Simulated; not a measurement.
Results of a calculation; reference values are marked as such.
Q: The mean radii <r> (bohr) of the occupied orbitals of an atom or ion are listed with their occupations. Level of theory: scalar-relativistic Kohn-Sham, PBEsol, spin-unpolarised, spherical densities, finite nucleus; Fermi nuclear charge, rms radius of each element as measured or else 0.836 A^(1/3) + 0.57 fm (a radial shooting solver on a logarithmic mesh with Libxc functionals).

| orbital | occ. | <r> |
|---|---|---|
| 1s | 2 | 0.01411 |
| 2s | 2 | 0.05925 |
| 2p | 6 | 0.05487 |
| 3s | 2 | 0.1528 |
| 3p | 6 | 0.1565 |
| 3d | 10 | 0.1422 |
| 4s | 2 | 0.3319 |
| 4p | 6 | 0.3566 |
| 4d | 10 | 0.3707 |
| 4f | 14 | 0.3702 |
| 5s | 2 | 0.6975 |
| 5p | 6 | 0.7848 |
| 5d | 10 | 0.9287 |
| 6s | 2 | 1.529 |
| 6p | 6 | 1.855 |
| 7s | 1 | 3.677 |
| 6d | 1 | 2.801 |
| 7p | 1 | 4.734 |

Name the element and its charge.

A: Z = 90, thorium, charge +1: Th+ in [Rn] 6d1 7s1 7p1. The 1s radius gives Z: for a bare nucleus <r> = (2 gamma + 1)/(2Z) with gamma = sqrt(1 - (Z/c)^2), 0.01393 bohr for Z = 90, and screening makes it slightly larger (0.01411 here). The occupations add up to 89, and the charge is Z minus that.

Time and hardware: the calculation behind this needed 0.24 s of wall time on one thread of Arm Neoverse N1. The host was shared with other jobs.
